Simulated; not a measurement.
`FBOCF` + `[SiH3]S` → `FCOB[SiH2]S` + H–F  (formal exchange of groups at a B–F bond)

Program: an electronic-structure code. Geometries: PBE0-D4/def2-TZVP. ΔE: electronic, gas phase. CBS: MP2 limit from def2 TZ/QZ plus the TZ coupled-cluster correction, frozen cores. This one scheme is used for every species. Functionals use def2-TZVPP. B3LYP here is the variant with VWN-RPA as its local correlation; programs differ in this. One conformer a species, not always the lowest.

```tsv
level	ΔE (kJ/mol)
PBE0-D4	164.0
ωB97X-V	174.8
ωB97M-V	178.5
B2PLYP	180.8
B3LYP	182.7
CCSD/def2-TZVPP	175.4
MP2/def2-QZVPP	171.2
MP2/CBS(def2)	169.0
```

(1) What does CCSD(T)/CBS give? (Estimate.)

Largest T1 diagnostic among the species: 0.013.

## Answers

(1) The calculation gave: +166.7 kJ/mol. The listed levels differ from it by -2.7, 8.1, 11.8, 14.1, 16.0, 8.7, 4.5, 2.3 kJ/mol.

The D4 term adds −8.3 kJ/mol with B3LYP and −4.9 kJ/mol with PBE0; it sums over pairs of atoms, weighted by their polarisabilities, and B3LYP, whose exchange is more repulsive, gets the larger term. From PBE to PBE0 (25 % exact exchange), in def2-TZVPP and without D4, ΔE moves by +4.9 kJ/mol.

CCSD(T)/CBS has its own doubt, a few kJ/mol and more with outer-core shells, so smaller differences from it don't rank the levels.

Wall times of runs on species here (2 to 8 atoms): CCSD(T)/def2-QZVPP single point, 0.75 s; PBE0-D4/def2-TZVP vibrational analysis (3 runs), 1.2 s to 2.9 min each. They ran on 2 threads of Arm Neoverse N1 (where recorded). Some hosts were shared, and the program was a development build.
